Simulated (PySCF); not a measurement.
A survey of ²⁹Si NMR shifts

[PySCF 2.14: GIAO PBE0/pcSseg-1 shieldings; structure optimised with GFN2-xTB; fast rotation and ring inversion assumed for equivalent nuclei; no solvent; non-relativistic; one computed conformer]

Shieldings were converted by a linear fit to measured shifts: ²⁹Si (scatter 8.9 ppm rms, 25.8 ppm with the 6 outliers that the fit left out vs TMS, solution or neat liquid). A few per cent of atoms miss by over 2 rms, more outside the fitted compound classes.

Question: Give the ²⁹Si shifts of `C=CC[SiH2]N1CCCC1`, `O=P1(C[SiH3])CCSCC1`, `CC(C)(C)c1coc([SiH3])c1`, `F[C@@H]([SiH3])[Si@@H](F)Cl`, `N#CC[C@@H]1CC[SiH2]1`.

Answer: 
| compound | environment | δ (ppm) |
| --- | --- | --- |
| C=CC[SiH2]N1CCCC1 | silicon bonded to C, N, 2 H | -32.6 |
| O=P1(C[SiH3])CCSCC1 | silicon bonded to C, 3 H | -74.6 |
| CC(C)(C)c1coc([SiH3])c1 | silicon bonded to C, 3 H | -78.8 |
| [F:1][C@@H:2]([SiH3:3])[Si@@H:4]([F:5])[Cl:6] | Si4: silicon bonded to C, Cl, F, H | -3.6 |
| [F:1][C@@H:2]([SiH3:3])[Si@@H:4]([F:5])[Cl:6] | Si3: silicon bonded to C, 3 H | -70.5 |
| N#CC[C@@H]1CC[SiH2]1 | silicon bonded to 2 C, 2 H, in a 4-membered ring | -28.0 |

Question: Order these by ²⁹Si shift, lowest first.
A. CS/C=C\[C@H]1OC[SiH2]C1=O
B. C=C([SiH2]OC(C)=S)C(C)=O
C. C=C(C#N)[SiH](C)C
D. C=C/C(C)=N\[C@@H]([SiH3])CC

Answer: A (-79.8 ppm, silicon bonded to 2 C, 2 H, in a 5-membered ring), D (-61.2 ppm, silicon bonded to C, 3 H), B (-30.0 ppm, silicon bonded to C, O, 2 H), C (-14.6 ppm, silicon bonded to 3 C, H).

Time and hardware: 9 timed runs behind this (PBE0/pcSseg-1 NMR shielding; inputs of 11 to 24 atoms) took 11 s to 2.1 min of wall time each (median 75 s), on one thread of various Arm Neoverse and Intel Xeon processors (where recorded). Some hosts were shared with other jobs.
